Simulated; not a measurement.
Reactions of `C=C[SiH2]Br`.

Computed with an electronic-structure code on PBE0-D4/def2-TZVP structures; ΔE is electronic, products minus reactants. CCSD(T)/CBS adds triple-zeta CCSD(T) − MP2 to the extrapolated MP2 energy (def2 sets, frozen cores). This one scheme is used for every species. DFT in def2-TZVPP. def2 core potentials past Kr. For Br, Ge, In outer-core shells are correlated without core-valence functions, which leaves a few kJ/mol of doubt a bond. Scalar relativity is left out up to krypton. Each species was taken in one conformer, which may not be the lowest.

| reaction | RPA@PBE/def2-TZVPP (eV) | r2SCAN-D4 (eV) | CCSD(T)/CBS(def2) (eV) |
| --- | --- | --- | --- |
| `C=C[SiH2]Br` + `N[SiH3]` → `C=C[SiH2]N[SiH3]` + HBr | 0.28 | 0.40 | 0.37 |
| `C=C[SiH2]Br` + `FC1=C(Cl)[SiH2]1` → `C=C[SiH](F)Br` + `ClC1=C[SiH2]1` | -2.33 | -2.36 | -2.48 |
| `C=C[SiH2]Br` + `O[SiH3]` → `[SiH3]O[SiH2]Br` + `C=C` | -1.15 | -1.15 | -1.17 |
| `C=C[SiH2]Br` + `C#CO` → `C#CO[SiH2]Br` + `C=C` | -0.90 | -0.87 | -0.90 |
| `C=C[SiH2]Br` + `C=[CH][In]([F])[Cl]` → `C=C[SiH](Br)C=C` + `[F][InH][Cl]` | -0.13 | -0.23 | -0.17 |
| `C=C[SiH2]Br` → `C=C` + `[SiH]Br` | 1.82 | 2.19 | 2.06 |
| `C=C[SiH2]Br` + NH₃ → `C=C[SiH2]N` + HBr | 0.47 | 0.53 | 0.55 |
| `C=C[SiH2]Br` → `C=CBr` + `[SiH2]` | 3.61 | 4.16 | 4.00 |
| `C=C[SiH2]Br` + `O[SiH3]` → `C=C[SiH2]O[SiH3]` + HBr | -0.21 | -0.12 | -0.13 |
| `C=C[SiH2]Br` + `[NH2][GeH3]` → `C=C[NH][GeH3]` + `[SiH3]Br` | 0.40 | 0.36 | 0.47 |

Largest T1 diagnostic: 0.015, for `[F][InH][Cl]`.

Wall times of runs on species here (2 to 14 atoms): PBE0-D4/def2-TZVPP single point (24 runs), 0.25 to 6.5 s each on 2 to 4 threads, plus one NVIDIA H100 GPU for one of the runs; PBE0-D4/def2-TZVP vibrational analysis (24 runs), 0.9 s to 5.3 min each on 2 to 4 threads, plus one NVIDIA H100 GPU for 3 of the runs. They ran on various AMD EPYC, Arm Neoverse and Intel Xeon processors (where recorded). Some hosts and some GPUs were shared, so the times are rough. The program was a development build.
